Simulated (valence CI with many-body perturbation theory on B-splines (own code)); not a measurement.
# Energy levels of Lr⁶⁴⁺

Calculated by relativistic CI+MBPT: three valence electrons over a frozen Dirac-Fock core [Kr], radial functions for each j: 7 s, 7 p, 8 d, 6 f, 4 g, 1 h, with the one-electron correlation potential Σ1 (screened to all orders), the two-electron term Σ2, the three-electron term Σ3, Breit, model QED; selected single and double excitations, second order for the rest, scaled by the run's own slope (own B-spline code, finite nucleus).

No measured spectrum was set against this ion. As an estimate, large intervals hold to a few tenths of a per cent, small ones and those within an open d or f shell to about a per cent. Excitations out of the core, of the other parity, are not computed and may begin above about 219 eV (a cautious bound); beyond it only levels of the ground parity were kept, without lifetimes.

Levels 1 to 19 of 19, with energies above the lowest level, (4d3/2^3) J=3/2. "Leading %" is the weight of the configuration and term that name the level; weights of strongly mixed levels are sums over their largest components and can fall short. In the jj column 3d3/2^4 stands for four electrons in 3d with j = 3/2. Lifetimes count E1, E2, E3, M1 and M2 decay at the calculated energies, and are blank where another channel may lead or the interval is too uncertain; long ones can be off by a factor of two.

```tsv
No.	Configuration	Term	J	E (eV)	Leading %	Lifetime	Second component	g	Leading jj
1	4d3	2D	3/2	0.00	43		38 % 4d3 4F	0.760	4d3/2^3 (100 %)
2	4d3	4F	5/2	99.60	78	91.3 ns	20 % 4d3 2D	1.060	4d3/2^2 4d5/2 (100 %)
3	4d3	4P	3/2	102.92	38	118 ns	35 % 4d3 4F	1.148	4d3/2^2 4d5/2 (100 %)
4	4d3	2H	9/2	106.03	50		40 % 4d3 2G	1.020	4d3/2^2 4d5/2 (100 %)
5	4d3	2G	7/2	106.44	51	59.4 μs	25 % 4d3 2F	1.027	4d3/2^2 4d5/2 (100 %)
6	4d3	4P	1/2	106.47	55	318 ns	45 % 4d3 2P	1.764	4d3/2^2 4d5/2 (100 %)
7	4d3	2D	5/2	121.68	53	1.49 μs	25 % 4d3 2F	1.194	4d3/2^2 4d5/2 (99 %)
8	4d3	4F	7/2	204.56	73	55.1 ns	24 % 4d3 2G	1.140	4d3/2 4d5/2^2 (100 %)
9	4d3	4F	9/2	208.03	47	92.7 ns	39 % 4d3 2H	1.126	4d3/2 4d5/2^2 (100 %)
10	4d3	4P	3/2	210.62	40	51.4 ns	36 % 4d3 2D	1.089	4d3/2 4d5/2^2 (100 %)
11	4d3	2P	1/2	212.59	55	75.2 ns	45 % 4d3 4P	1.553	4d3/2 4d5/2^2 (100 %)
12	4d3	4P	5/2	212.61	49	86.3 ns	30 % 4d3 2D	1.338	4d3/2 4d5/2^2 (99 %)
13	4d3	2H	11/2	213.85	100	248 ns		1.080	4d3/2 4d5/2^2 (100 %)
14	4d3	2F	7/2	218.99	73	196 ns	25 % 4d3 2G	1.071	4d3/2 4d5/2^2 (100 %)
15	4d3	2F	5/2	219.39	46	149 ns	41 % 4d3 2D	1.066	4d3/2 4d5/2^2 (100 %)
16	4d3	2D	3/2	232.04	85		11 % 4d3 2P	0.842	4d3/2 4d5/2^2 (99 %)
17	4d3	2G	9/2	313.08	46		44 % 4d3 4F	1.177	4d5/2^3 (100 %)
18	4d3	2P	3/2	321.08	46		35 % 4d3 2D	1.174	4d5/2^3 (100 %)
19	4d3	2D	5/2	327.19	56		20 % 4d3 2F	1.178	4d5/2^3 (99 %)
```

The ionisation energy to 4d2 3F_2 of the next ion comes out as 4449.5 eV (NIST: 4448 ± 24 eV (theoretical)). All 19 levels together are meant to be complete up to 219.42 eV.

Timing: the run behind this took 28 s of wall time on one thread of Intel Xeon at 2.3 GHz. The host was shared with other jobs.
